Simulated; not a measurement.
`OP([SiH3])[SiH3]` + `O[CH2][AlH][Cl]` → `[SiH3]O[CH2][AlH][Cl]` + `OP[SiH3]`  (cleavage of the Si–P bond)

Program: an electronic-structure code. Geometries: PBE0-D4/def2-TZVP. ΔE: electronic, gas phase. CBS: MP2 limit from def2 TZ/QZ plus the TZ coupled-cluster correction, frozen cores. Functionals use def2-TZVPP. One conformer a species, not always the lowest.

| level | ΔE (eV) |
| --- | --- |
| PBE-D4 | -0.61 |
| SCS-MP2/def2-QZVPP | -0.90 |

(1) What does CCSD(T)/CBS give? (An estimate is asked.)

Largest T1 diagnostic among the species: 0.014.

Results:

(1) Computed: -0.81 eV. The listed levels differ from it by 0.20, -0.09 eV.

From PBE to PBE0 (25 % exact exchange), in def2-TZVPP and without D4, ΔE moves by −0.06 eV. In def2-TZVPP, CCSD(T) changes the Hartree–Fock value by +0.11 eV (the triples alone add +0.02 eV) and MP2 changes it by +0.09 eV.

CCSD(T)/CBS has its own doubt, a few kJ/mol and more with outer-core shells, so smaller differences from it don't rank the levels.

Wall times of runs on species here: PBE0-D4/def2-TZVP vibrational analysis (2 runs), 71 to 94 s each. They ran on 2 threads of Intel Xeon at 2.6 GHz. Shared hosts; development build.
